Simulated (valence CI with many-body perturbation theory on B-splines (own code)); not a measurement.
# Energy levels of Fr⁸²⁺

Computed by configuration interaction combined with many-body perturbation theory (CI+MBPT): three valence electrons over a frozen Dirac-Fock core [He], a basis of 11 s, 11 p, 10 d, 8 f, 5 g, 2 h functions for each j, with the one-electron correlation potential Σ1 (screened to all orders), the two-electron term Σ2, the three-electron term Σ3, Breit, model QED; selected single and double excitations, second order for the rest, scaled by the run's own slope (own B-spline code, finite nucleus).

The last digits are not significant, and no measured levels were compared; by estimate large intervals hold to a few tenths of a per cent, small ones and those within an open d or f shell to about a per cent.

Levels 1 to 45 of 217, with energies above the lowest level, (2s^2 2p1/2) J=1/2. "Leading %" is the weight of the configuration and term that name the level; weights of strongly mixed levels are sums over their largest components and can fall short. In the jj column 3d3/2^4 stands for four electrons in 3d with j = 3/2. Lifetimes count E1, E2, E3, M1 and M2 decay at the calculated energies, and are blank where another channel may lead or the interval is too uncertain; long ones can be off by a factor of two.

```tsv
No.	Configuration	Term	J	E (× 10³ cm⁻¹)	Leading %	Lifetime	g	Leading jj
1	2s2.2p	2P°	1/2	0.00	100		0.592	2s^2 2p1/2 (100 %)
2	2s.2p2	4P	1/2	2938.2	47	24.6 ps	1.972	2s 2p1/2^2 (100 %)
3	2s2.2p	2P°	3/2	25135	99	2.54 ps	1.282	2s^2 2p3/2 (99 %)
4	2s.2p2	4P	3/2	27223	89	1.31 ps	1.597	2s 2p1/2 2p3/2 (100 %)
5	2s.2p2	2D	5/2	27570	65	67.5 ps	1.281	2s 2p1/2 2p3/2 (100 %)
6	2s.2p2	2P	1/2	28336	68	15.0 fs	1.276	2s 2p1/2 2p3/2 (100 %)
7	2s.2p2	2D	3/2	28342	60	15.9 fs	0.962	2s 2p1/2 2p3/2 (100 %)
8	2p3	2P°	3/2	31354	49	21.2 fs	1.290	2p1/2^2 2p3/2 (99 %)
9	2s.2p2	4P	5/2	52502	65	66.5 fs	1.405	2s 2p3/2^2 (100 %)
10	2s.2p2	2S	1/2	53612	68	19.3 fs	1.909	2s 2p3/2^2 (100 %)
11	2s.2p2	2P	3/2	53616	58	10.1 fs	1.153	2s 2p3/2^2 (100 %)
12	2p3	4S°	3/2	55974	56	10.4 fs	1.420	2p1/2 2p3/2^2 (100 %)
13	2p3	2D°	5/2	56147	100	10.8 fs	1.144	2p1/2 2p3/2^2 (100 %)
14	2p3	2P°	1/2	56751	100	9.92 fs	0.592	2p1/2 2p3/2^2 (100 %)
15	2p3	2P°	3/2	81544	51	6.94 fs	1.275	2p3/2^3 (100 %)
16	2s2.3s	2S	1/2	126490	98	1.47 fs	1.971	2s^2 3s (98 %)
17	2s2.3p	2P°	1/2	127440	97	39.0 fs	0.645	2s^2 3p1/2 (97 %)
18	2s.2p.3s	4P°	1/2	128470	86	1.63 fs	2.343	2s 2p1/2 3s (99 %)
19	2s.2p.3s	4P°	3/2	128730	57	1.48 fs	1.505	2s 2p1/2 3s (100 %)
20	2s.2p.3s	2P°	1/2	129060	95	1.81 fs	0.655	2s 2p1/2 3s (99 %)
21	2s.2p.3p	4D	1/2	129260	72	2.31 fs	0.244	2s 2p1/2 3p1/2 (100 %)
22	2s.2p.3p	4D	3/2	129520	38	936 as	1.060	2s 2p1/2 3p1/2 (100 %)
23	2s.2p.3p	4P	1/2	130030	44	1.67 fs	1.876	2s 2p1/2 3p1/2 (99 %)
24	2p2.3s	4P	1/2	131930	44	1.84 fs	1.973	2p1/2^2 3s (98 %)
25	2p2.3p	2P°	1/2	132660	47	588 as	0.635	2p1/2^2 3p1/2 (98 %)
26	2s2.3p	2P°	3/2	134860	98	31.2 fs	1.312	2s^2 3p3/2 (98 %)
27	2s2.3d	2D	3/2	135420	98	270 as	0.778	2s^2 3d3/2 (98 %)
28	2s.2p.3p	4P	3/2	136820	31	3.17 fs	1.378	2s 2p1/2 3p3/2 (100 %)
29	2s.2p.3p	2D	5/2	137070	36	2.27 fs	1.279	2s 2p1/2 3p3/2 (86 %)
30	2s.2p.3p	2D	3/2	137160	42	1.44 fs	1.232	2s 2p1/2 3p3/2 (100 %)
31	2s.2p.3p	2P	1/2	137190	45	889 as	1.337	2s 2p1/2 3p3/2 (100 %)
32	2s.2p.3d	4F°	3/2	137270	68	1.03 fs	0.576	2s 2p1/2 3d3/2 (100 %)
33	2s2.3d	2D	5/2	137340	85	365 as	1.196	2s^2 3d5/2 (85 %)
34	2s.2p.3d	4F°	5/2	137560	37	1.74 fs	0.980	2s 2p1/2 3d3/2 (100 %)
35	2s.2p.3d	2P°	3/2	137720	30	232 as	1.120	2s 2p1/2 3d3/2 (100 %)
36	2s.2p.3d	4D°	1/2	137760	52	223 as	0.445	2s 2p1/2 3d3/2 (100 %)
37	2s.2p.3d	4P°	5/2	139230	32	318 as	1.288	2s 2p1/2 3d5/2 (100 %)
38	2s.2p.3d	2F°	7/2	139500	42	323 as	1.206	2s 2p1/2 3d5/2 (100 %)
39	2s.2p.3d	2P°	3/2	139610	38	336 as	1.137	2s 2p1/2 3d5/2 (94 %)
40	2s.2p.3d	2F°	5/2	139610	44	322 as	1.074	2s 2p1/2 3d5/2 (100 %)
41	2p2.3p	2P°	3/2	140250	34	1.14 fs	1.305	2p1/2^2 3p3/2 (93 %)
42	2p2.3d	2D	3/2	140650	43	1.69 fs	0.776	2p1/2^2 3d3/2 (98 %)
43	2p2.3d	2D	5/2	142620	37	326 as	1.180	2p1/2^2 3d5/2 (98 %)
44	2s.2p.3s	4P°	5/2	153690	100	2.21 fs	1.549	2s 2p3/2 3s (100 %)
45	2s.2p.3s	2P°	3/2	153980	75	1.28 fs	1.371	2s 2p3/2 3s (100 %)
```

The ionisation energy to 2s2 1S_0 of the next ion comes out as 27582 eV (NIST: 27590 ± 170 eV (theoretical)). All 217 levels together are meant to be complete up to 197250 × 10³ cm⁻¹.

Cost: the run behind this took 94 s of wall time on one thread of Arm Neoverse V1. The host was shared, so the time is rough.
